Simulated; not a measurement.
Reactions of CH4BBrO, SMILES `COBBr`.

Calculated with an electronic-structure code (gas phase, PBE0-D4/def2-TZVP geometries, no zero-point term in ΔE). CCSD(T)/CBS adds triple-zeta CCSD(T) − MP2 to the extrapolated MP2 energy (def2 sets, frozen cores). This one scheme is used for every species. Functionals use def2-TZVPP. def2 core potentials past Kr. For Br, In outer-core shells are correlated without core-valence functions, which leaves a few kJ/mol of doubt a bond. Scalar relativity is left out up to krypton. One conformer a species, not always the lowest.

```tsv
reaction	ωB97M-V (kJ/mol)	B2PLYP (kJ/mol)	CCSD(T)/CBS(def2) (kJ/mol)
`COBBr` + `NC(O)BF` → `COB(O)Br` + `NCBF`	-196	-193	-196
`COBBr` → `BBr` + `C=O`	257	245	253
`COBBr` + BH₃ → `BBBr` + CH₃OH	151	152	147
`COBBr` + `O=C(O)c1ccc(Br)cc1` → `BrBBr` + `COc1ccc(C(=O)O)cc1`	57	61	58
`COBBr` + CH₃SH → `COBCS` + HBr	73	77	75
`COBBr` → `OBCBr`	40	43	39
`COBBr` + H₂O → `COBO` + HBr	-54	-54	-46
`COBBr` + HCl → `COBCl` + HBr	-11	-11	-7
`COBBr` + `[SiH3][O][InH][Br]` → `COB(Br)Br` + `[SiH3][O][InH2]`	68	73	72
`COBBr` + HCl → `ClBBr` + CH₃OH	60	61	59
```

Largest T1 diagnostic: 0.015, for `[SiH3][O][InH2]`.

Wall times of runs on species here: PBE0-D4/def2-TZVP vibrational analysis (20 runs), 0.8 s to 2.6 min each. They ran on 2 to 4 threads of various AMD EPYC, Arm Neoverse and Intel Xeon processors (where recorded). Some shared hosts; development build.
